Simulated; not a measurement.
`N=[C](N)[GeH3]` + `[F][Al]1[CH]=[CH]1` → `[GeH3][Al]1[CH]=[CH]1` + `N=C(N)F`  (formal exchange of groups at a Ge–C bond)

Computed with an electronic-structure code on PBE0-D4/def2-TZVP structures; ΔE is electronic, products minus reactants. CCSD(T)/CBS is the MP2 limit (def2-TZVPP, def2-QZVPP) plus CCSD(T) − MP2 in def2-TZVPP, frozen cores. Functionals use def2-TZVPP. B3LYP here is the variant with VWN-RPA as its local correlation; programs differ in this. For Ge outer-core shells are correlated without core-valence functions, which leaves a few kJ/mol of doubt a bond. Scalar relativity is left out up to krypton. Each species was taken in one conformer, which may not be the lowest.

`N=[C](N)[GeH3]`:

Z-matrix (Å, degrees):
```
Ge
C 1 1.974
H 1 1.544 2 109.3
H 1 1.530 2 109.1 3 -120.1
H 1 1.533 2 109.2 3 118.9
N 2 1.369 1 116.9 3 -16.4
N 2 1.272 1 115.7 3 167.0
H 6 1.004 2 119.5 1 19.3
H 6 1.009 2 118.8 1 171.8
H 7 1.024 2 112.4 1 178.4
```

`[F][Al]1[CH]=[CH]1`:

Z-matrix (Å, degrees):
```
Al
C 1 1.835
C 1 1.835 2 44.1
F 1 1.638 2 157.9 3 180.0
H 2 1.089 1 165.4 3 180.0
H 3 1.089 1 165.4 2 180.0
```

`[GeH3][Al]1[CH]=[CH]1`:

Z-matrix (Å, degrees):
```
Ge
Al 1 2.455
H 1 1.537 2 111.3
H 1 1.538 2 109.7 3 -119.5
H 1 1.537 2 111.4 3 121.0
C 2 1.859 1 158.5 3 -151.1
C 2 1.859 1 158.5 3 32.0
H 6 1.089 2 163.3 1 1.8
H 7 1.089 2 163.3 1 -1.7
```

`N=C(N)F`:

```xyz
7

N    -0.677    0.267   -1.186
C     0.088   -0.117   -0.273
N    -0.130    0.010    1.059
F     1.251   -0.768   -0.485
H    -0.331    0.001   -2.100
H    -0.871    0.637    1.318
H     0.670   -0.029    1.665
```

| level | ΔE (kJ/mol) |
| --- | --- |
| r2SCAN-D4 | 111.6 |
| PBE | 100.3 |
| r2SCAN | 111.0 |
| PBE0 | 101.8 |
| B3LYP | 116.3 |
| MP2/def2-TZVPP | 141.6 |
| MP2/CBS(def2) | 147.3 |
| CCSD/CBS(def2) | 135.2 |

Problem. What does CCSD(T)/CBS give? (Estimate.)

Solution. The program gave: +135.4 kJ/mol. The listed levels differ from it by -23.8, -35.1, -24.4, -33.6, -19.1, 6.2, 11.9, -0.2 kJ/mol.

Largest T1 diagnostic among the species: 0.014.

The D4 term adds +4.4 kJ/mol with B3LYP and +2.2 kJ/mol with PBE0; it sums over pairs of atoms, weighted by their polarisabilities, and B3LYP, whose exchange is more repulsive, gets the larger term. In def2-TZVPP, CCSD(T) changes the Hartree–Fock value by +12.3 kJ/mol (the triples alone add +0.2 kJ/mol) and MP2 changes it by +24.2 kJ/mol.

CCSD(T)/CBS has its own doubt, a few kJ/mol and more with outer-core shells, so smaller differences from it don't rank the levels.

Wall-clock times of runs on species here (6 to 10 atoms): PBE0-D4/def2-TZVPP single point (4 runs), 1.9 to 5 s each on 2 to 4 threads; r2SCAN-D4/def2-TZVPP single point (4 runs), 3.5 to 8 s each on 2 to 4 threads; MP2/def2-QZVPP single point (4 runs), 12 to 36 s each on 2 to 4 threads; PBE0-D4/def2-TZVP relaxation (4 runs), 16 to 36 s each on 2 to 4 threads; PBE0-D4/def2-TZVP vibrational analysis (3 runs), 57 s to 3.7 min each on 2 threads; CCSD(T)/def2-TZVPP single point (4 runs), 29 s to 2.7 min each on 2 to 4 threads. The processor was Arm Neoverse V1. The hosts were shared, so the times are rough. The program was a development build.
